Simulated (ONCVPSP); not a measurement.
## LDA (Perdew-Wang 92) ONCV dataset for Ba (Z = 56), scalar-relativistic all-electron reference.

ONCVPSP 4.0.1 was run on this input:

```
# ATOM AND REFERENCE CONFIGURATION
# atsym  z   nc   nv     iexc    psfile
  Ba 56.00   11    1  -001012      upf
#
#   n    l    f
    1    0    2.00
    2    0    2.00
    2    1    6.00
    3    0    2.00
    3    1    6.00
    3    2   10.00
    4    0    2.00
    4    1    6.00
    4    2   10.00
    5    0    2.00
    5    1    6.00
    6    0    2.00
#
# PSEUDOPOTENTIAL AND OPTIMIZATION
# lmax
    2
#
#   l,   rc,      ep,       ncon, nbas, qcut
    0    1.50    0.00    4    7    5.20
    1    2.60    0.16    4    8    3.00
    2    1.50    0.18    4    7    6.50
#
# LOCAL POTENTIAL
# lloc, lpopt,  rc(5),   dvloc0
    2    5    1.50    0.00
#
# VANDERBILT-KLEINMAN-BYLANDER PROJECTORs
# l, nproj, debl
    0    2    0.70
    1    2    3.60
    2    0    1.60
#
# MODEL CORE CHARGE
# icmod, fcfact, rcfact
    1    0.45    0.00
#
# LOG DERIVATIVE ANALYSIS
# epsh1, epsh2, depsh
   -2.00    5.00    0.02
#
# OUTPUT GRID
# rlmax, drl
    6.00    0.01
#
# TEST CONFIGURATIONS
# ncnf
    4
# nvcnf
#   n    l    f
    1
    6    0    1.00
#
    1
    6    0    1.50
#
    2
    6    0    1.00
    6    1    1.00
#
    2
    6    0    0.00
    6    1    2.00
#
```

Command:

```bash
oncvpsp.x < Ba.dat > Ba.out
```

Output (shortened: citation, most of the input echo, consistency checks and plot data are left out):

```
ONCVPSP  (Optimized Norm-Conservinng Vanderbilt PSeudopotential)
scalar-relativistic version 4.0.1

#   n    l    f        energy (Ha)
    1    0    2.00    -1.3678413E+03
    2    0    2.00    -2.1623962E+02
    2    1    6.00    -1.9400545E+02
    3    0    2.00    -4.5627191E+01
    3    1    6.00    -3.8498500E+01
    3    2   10.00    -2.8116590E+01
    4    0    2.00    -8.9395256E+00
    4    1    6.00    -6.6375995E+00
    4    2   10.00    -3.2947127E+00
    5    0    2.00    -1.2423078E+00
    5    1    6.00    -6.9107538E-01
    6    0    2.00    -1.2301804E-01

Reference configufation results
  iterations    25
  all-electron total energy (Ha)   -8.12931106D+03

Begin loop to  construct optimized pseudo wave functions
and semi-local pseudopoentials for all angular momenta

   Wellstate for l =  0  n =  7
     eigenvalue =   0.5770
     asymptotic potential =   1.0770
     half-point radius =  6.0299

Calculating optimized projector #   1

 for l=   0

    Fraction of norm inside rc  0.036266
    Optimizing pswf for qcut=   5.20 a_B^-1,  ecut=  13.52 Ha
    Residual kinetic energy error=  8.78D-05 Ha
 ERROR pspot:  first pseudo wave function has node,          program will stop
 ERROR pspot: try changing psp parameters for this l
```

The run stopped because the optimised pseudo-wave of the first projector has a node, so the radial equation cannot be inverted for a potential.

The run took about 0.22 s on one core of a shared server CPU.
